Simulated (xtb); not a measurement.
xtb input (GFN2-xTB):

```bash
xtb mol.xyz --gfn 2 --ohess tight --chrg 0 --uhf 1
```
mol.xyz:
```
17

C      2.51992975    -0.21716870    -0.24762072
C      1.19696043     0.57258483    -0.31872050
C      0.01113983    -0.34256538    -0.08727491
C     -1.28350062     0.41126868    -0.21743508
C     -2.49513394    -0.47631743    -0.00736724
O      0.11081842    -0.96021810     1.23492679
H      2.55044598    -0.98033988    -1.03529289
H      2.69270135    -0.65091398     0.71483102
H      3.39753084     0.48238142    -0.46449483
H      1.12650468     1.02565754    -1.26225275
H      1.25919447     1.33499691     0.42271521
H     -1.34837451     1.18633768     0.55993524
H     -1.39823897     0.90737136    -1.18740644
H     -2.54675196    -0.94054489     0.95885530
H     -3.46444273     0.07070227    -0.17547284
H     -2.50539726    -1.27061715    -0.80222184
H      0.11848135    -0.21981005     1.85336673
```

End of the output:

```
   ------------------------------------------------------------------------
    298.15    0.953573E-02    0.158184E+00    0.421906E-01    0.115994E+00
   ------------------------------------------------------------------------

         :::::::::::::::::::::::::::::::::::::::::::::::::::::
         ::                  THERMODYNAMIC                  ::
         :::::::::::::::::::::::::::::::::::::::::::::::::::::
         :: total free energy         -20.195873930850 Eh   ::
         ::.................................................::
         :: total energy              -20.311867577101 Eh   ::
         :: zero point energy           0.148648566180 Eh   ::
         :: G(RRHO) w/o ZPVE           -0.032654919929 Eh   ::
         :: G(RRHO) contrib.            0.115993646251 Eh   ::
         :::::::::::::::::::::::::::::::::::::::::::::::::::::

optimized geometry written to: xtbopt.xyz

           -------------------------------------------------
          | TOTAL ENERGY              -20.311867577101 Eh   |
          | TOTAL ENTHALPY            -20.153683285490 Eh   |
          | TOTAL FREE ENERGY         -20.195873930850 Eh   |
          | GRADIENT NORM               0.000126183248 Eh/α |
          | HOMO-LUMO GAP               8.834899853880 eV   |
           -------------------------------------------------

------------------------------------------------------------------------
------------------------------------------------------------------------
 total:
 SCF:
 ANC optimizer:
 analytical hessian:
```
